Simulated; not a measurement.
Mean bond length (Å) of eight silicon and germanium compounds: PBE-D3(BJ) beside PBE0-D3(BJ), computed with an electronic-structure code for isolated molecules in the bases named; differences from unrounded values. The eight are the first of their class met in an unordered collection, after screening for sound electronic states; none was chosen by its value. Each level has its own optimised geometry.

| molecule | basis | PBE0-D3(BJ) | PBE-D3(BJ) | difference |
|---|---|---|---|---|
| C₄H₇NSi, SMILES [SiH3]/C=C(/C)C#N | def2-SVP | 1.351 | 1.360 | 0.009 |
| Si(AsH2)2(F)(H) (As2FH5Si), SMILES F[SiH]([AsH2])[AsH2] | def2-SVP | 1.745 | 1.762 | 0.017 |
| H10N2Si3, SMILES N[SiH2]N[SiH2][SiH3] | def2-SVP | 1.506 | 1.517 | 0.011 |
| (methylsilylamino)silylmethane (C₂H₁₁NSi₂), SMILES C[SiH2]N[SiH2]C | def2-SVP | 1.390 | 1.400 | 0.010 |
| Se(OH)(OSiH3) (H₄O₂SeSi), SMILES O[Se]O[SiH3] | def2-SVP | 1.531 | 1.550 | 0.019 |
| Si(CF3)(H)2(OH) (CH₃F₃OSi), SMILES O[SiH2]C(F)(F)F | def2-SVP | 1.444 | 1.458 | 0.015 |
| Ge(Me)(NH2)3 (CH9GeN3), SMILES [CH3][Ge]([NH2])([NH2])[NH2] | def2-SVP | 1.295 | 1.309 | 0.013 |
| C3H8GeSi, SMILES C1([SiH2][GeH2][CH]=1)C | def2-SVP | 1.506 | 1.517 | 0.011 |

PBE-D3(BJ) lies below PBE0-D3(BJ) in 0 and above it in 8 of the eight; the mean signed difference is 0.013 and the largest 0.019 Å.
